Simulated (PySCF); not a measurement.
H₂ (SMILES [H][H]), singlet, geometry from GFN2-xTB.

PySCF was given this input:
```python
from pyscf import gto, scf, cc

mol = gto.Mole()
mol.atom = '''
    H    -0.000000   -0.000000   -0.388349
    H     0.000000    0.000000    0.388349
'''
mol.basis = '3-21g'
mol.charge = 0
mol.spin = 0
mol.verbose = 4
mol.build()

mf = scf.RHF(mol)
mf.kernel()

mycc = cc.CCSD(mf)
mycc.kernel()
et = mycc.ccsd_t()
print('E(CCSD(T)) = %.10f' % (mycc.e_tot + et))
```

Question: What does this run give for the number of basis functions, SCF-reference HOMO energy, coupled-cluster correlation energy (without the perturbative part), MP2 correlation energy?

Answer: 
| Property | Value |
|---|---|
| number of basis functions | 4 |
| SCF-reference HOMO energy | -15.82 eV |
| coupled-cluster correlation energy (without the perturbative part) | -0.0257 Eh |
| MP2 correlation energy | -0.0177 Eh |
